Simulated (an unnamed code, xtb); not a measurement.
Relative energy of two structures of CH7MgNSi

Structure X: a singlet given by its coordinates. Structure Y: a singlet given by its coordinates. Both are isolated molecules in the gas phase, relaxed with PBE0-D3(BJ)/pcseg-1.

X (Å):

```xyz
11

C    -1.9952   -1.1101    0.0001
Mg   -0.3725    1.6673   -0.7960
N    -0.4707    1.1195    1.0464
Si   -1.2891   -0.3034    1.5539
H    -1.2089   -1.3976   -0.7134
H    -2.7182   -0.4599   -0.5143
H    -2.5338   -2.0317    0.2571
H    -0.4109   -1.3194    2.2275
H    -2.4356   -0.0600    2.4938
H    -0.0433    1.6459    1.8056
H    -0.2676    2.1791   -2.4160
```

Close contacts (Å): C1–Si4 1.89, Mg2–N3 1.92, Mg2–Si4 3.20, N3–Si4 1.72, C1–H5 1.10, C1–H6 1.10, C1–H7 1.10, Mg2–H11 1.70, N3–H10 1.02, Si4–H8 1.50, Si4–H9 1.50.

Y (Å):

| atom | x (Å) | y (Å) | z (Å) |
| --- | --- | --- | --- |
| C | -1.2526 | -1.7028 | 0.7369 |
| Mg | 0.9037 | -1.9199 | 0.4186 |
| N | 0.7681 | 0.2775 | 0.8744 |
| Si | -1.0555 | 0.0799 | 1.0681 |
| H | -1.8768 | -1.9272 | -0.1397 |
| H | -1.6570 | -2.2721 | 1.5859 |
| H | 2.3742 | -2.7483 | 0.0660 |
| H | 1.0429 | 0.9271 | 0.1361 |
| H | 1.2445 | 0.6127 | 1.7130 |
| H | -1.3370 | 0.5562 | 2.4571 |
| H | -1.6417 | 1.0325 | 0.0758 |

Close contacts (Å): C1–Mg2 2.19, C1–Si4 1.82, Mg2–N3 2.25, N3–Si4 1.84, C1–H5 1.10, C1–H6 1.10, Mg2–H7 1.72, N3–H8 1.02, N3–H9 1.02, Si4–H10 1.50, Si4–H11 1.50.

Question: Estimate E(Y) − E(X) at the level CCSD(T)/def2-SVP + ΔMP2/def2-TZVPP.

Answer: Calculated at CCSD(T)/def2-SVP + ΔMP2/def2-TZVPP: E(Y) − E(X) = +7.2 kcal/mol, so structure X lies lower.

The same difference at several levels:

| level | geometry | E(Y) − E(X) (kcal/mol) | departure from the last row (kcal/mol) | job, with rough time for the two |
| --- | --- | --- | --- | --- |
| PBE0-D3(BJ)/pcseg-1 | PBE0-D3(BJ)/pcseg-1 | +4.7 | −2.5 | optimisation, 41 s |
| HF/def2-SVP | PBE0-D3(BJ)/pcseg-1 | +9.5 | +2.2 | part of the CCSD(T) run |
| MP2/def2-SVP | PBE0-D3(BJ)/pcseg-1 | +6.6 | −0.6 | part of the CCSD(T) run |
| CCSD(T)/def2-SVP | PBE0-D3(BJ)/pcseg-1 | +6.4 | −0.8 | single point |
| CCSD(T)/def2-SVP + ΔMP2/def2-TZVPP | PBE0-D3(BJ)/pcseg-1 | +7.2 |  | single point, 24 s |

None of the levels shown reverses the order. The largest departure from CCSD(T)/def2-SVP + ΔMP2/def2-TZVPP is that of PBE0-D3(BJ)/pcseg-1, 2.5 kcal/mol. Levels run at GFN2-xTB geometries aren't shown. The last row adds to CCSD(T) the change of the MP2 difference between the two basis sets, here +0.8 kcal/mol.

With harmonic frequencies from PBE0-D3(BJ)/pcseg-1 (ideal gas, rigid rotor, one conformer each, 298.15 K, 1 atm): on the last row, ΔE + ΔZPE = +7.5 kcal/mol. A mode under 50 cm⁻¹ makes harmonic enthalpies and free energies unreliable, so none is given.

The correlated steps freeze 8 core orbitals; the last core shell of Mg is correlated, in a basis made for valence electrons. Programs: unnamed code; the last row on 2 threads of Arm Neoverse V1 on a shared host.
